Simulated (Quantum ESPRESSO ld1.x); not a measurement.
Task: The radium ion Ra84+, configuration [He] 2s1 4s1 (not the ground configuration). All-electron calculation, scalar-relativistic Kohn-Sham, LDA (Slater exchange, Perdew-Wang correlation), spin-polarised, spherical densities, point nucleus; open shells are filled with parallel spins first. Program: ld1.x of Quantum ESPRESSO 7.5. Some entries of the table are withheld. Estimate them.

orbital,occ.,eigenvalue (eV),r(max) (bohr)
1s up,1,(1),0.0087
1s down,1,(2),0.0087
2s up,1,-29270.3,0.050
2s down,0,-29123.8,0.050
4s up,1,-6800.37,0.257
4s down,0,-6745.60,0.259

Result: 
(1) 1s up eigenvalue (eV): -116022
(2) 1s down eigenvalue (eV): -115981

Time and hardware: the run behind this took 0.71 s (wall time) on one thread (processor not recorded).
